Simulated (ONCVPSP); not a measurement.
# Building the ONCV potential for lanthanum (LDA (Perdew-Wang 92), scalar-relativistic).

```
Element                 : La (Z = 57)
Generator               : ONCVPSP 4.0.1
Type                    : optimised norm-conserving Vanderbilt (ONCV)
Functional              : LDA (Perdew-Wang 92)
Relativity              : scalar-relativistic
Frozen core             : [Kr] 4d10
Valence charge          : 11
Reference configuration : 5s2 5p6 5d1 6s1 (charge +1)
Partial waves           : 5s+6s: rc 2.75 bohr, ncon 5, nbas 9, qcut 5.1 1/bohr, 3 projectors, debl 2.1 Ha; 5p: rc 3.00 bohr, ncon 3, nbas 6, qcut 4.3 1/bohr, 2 projectors, debl 1.8 Ha; 5d: rc 3.20 bohr, ncon 4, nbas 9, qcut 5.2 1/bohr, 2 projectors, debl 2.8 Ha; f scattering state at 0.03 Ha: rc 2.80 bohr, ncon 4, nbas 7, qcut 4.6 1/bohr, 2 projectors, debl 0.7 Ha
Local potential         : polynomial inside 2.30 bohr (lpopt 2, dvloc0 4 Ha)
Core correction         : Teter function, fcfact 3.25, rcfact 1.65
```

In the p channel the program set the typed energies aside and used -1.041, 0.050 Ha. In the f channel the program set the typed energies aside and used -0.385, 0.315 Ha.

Task: Does the generator finish with these settings?

Result: Yes, a potential is produced and its reference levels are reproduced.

Task: Estimate the cutoffs (Ha) at which the residual kinetic energy of the hardest occupied pseudo-wave falls to 1 and 0.1 mHa per electron.

Result: 8.7 Ha and 10 Ha. The cutoffs count occupied waves only; projector 2 of the f channel, the hardest unoccupied one, needs 31 Ha at the loose tolerance.

Task: What does a ghost test show?

Result: Ghosts flagged at negative energy: s at -18.1 eV; no localised positive-energy state flagged. A true bound ghost makes a file unfit for plane-wave use.

Task: Tests: 5s2 5p6 5d1 6s2; 5s2 5p6 5d1 6s0; 5s2 5p6 5d0 6s0; 5s2 5p6 5d1 6s1 6p1. Which has the largest error in its energy relative to the reference configuration, and how large is it?

Result: 5s2 5p6 5d0 6s0, with -8.4 meV (all-electron minus pseudo) on +30.24 eV.

The ONCVPSP run behind this took 7.5 s on one thread (processor not recorded).
